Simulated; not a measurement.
# Two structures, one formula

Two isomers of C$_{2}$HFMg, closed shell, relaxed at PBE0-D4/def2-TZVP (vibrations not checked).

A:

```xyz
5
angstrom
F 0.1149 -1.3529 1.0995
C -0.3588 -0.5352 0.1434
C 0.3198 0.6014 -0.2212
Mg -1.3417 0.4063 -1.2730
H 1.2657 0.8805 0.2514
```

B:

```
atom    x (Å)    y (Å)    z (Å)
  C1   1.0408   1.0095   0.8186
  C2   0.2824   0.2734   0.2223
 Mg3  -0.9684  -0.9396  -0.7616
  F4  -2.0623  -2.0002  -1.6222
  H5   1.7075   1.6568   1.3429
```

Program: an electronic-structure code. Basis: def2-TZVPP. Cores are frozen in the correlated methods. The outer core shell of Li, Na, Mg and K is correlated. The def2 sets are not built for correlating such inner shells, so the correlated values are less sure here. B3LYP uses VWN-RPA correlation.

(1) Which structure is lower at CCSD(T), and by how much? (To be estimated.)

No T1 diagnostic of these runs exceeds 0.025. The restricted Hartree–Fock reference is unstable towards an unrestricted one at one or more of these structures.

Results:

(1) By the calculation: B, by 393.6 kJ/mol (electronic energy, against the other). By their contacts, A is C₂HFMg ([F][C]1[CH][Mg]1) and B is C₂HFMg ([CH][C][Mg][F]).

All methods give the same order:

| method | E(B) − E(A) (kJ/mol) |
| --- | --- |
| PBE-D4 | -339.3 |
| r2SCAN-D4 | -364.1 |
| PBE0-D4 | -362.2 |
| B3LYP-D4 | -386.3 |
| wB97M-V | -388.7 |
| HF | -447.4 |
| MP2 | -412.4 |
| CCSD | -408.1 |
| CCSD(T) | -393.6 |

Labels in which every atom is bracketed show which atoms are joined, not bond orders.

Wall time of the runs with 5 atoms in the input: PBE0-D4/def2-TZVPP (2 runs), 0.7 to 1.9 s each; B3LYP-D4/def2-TZVPP (2 runs), 0.75 to 1.9 s each; PBE-D4/def2-TZVPP (2 runs), 0.6 to 2.3 s each; r2SCAN-D4/def2-TZVPP (2 runs), 1.1 to 3.3 s each; wB97M-V/def2-TZVPP (2 runs), 2.3 to 7.5 s each; CCSD(T)/def2-TZVPP (2 runs), 7 to 14 s each. They ran on 2 threads of Arm Neoverse V1 or Intel Xeon 6975P-C. This isn't a like-for-like benchmark. The hosts were shared with other jobs. The program was a development build.
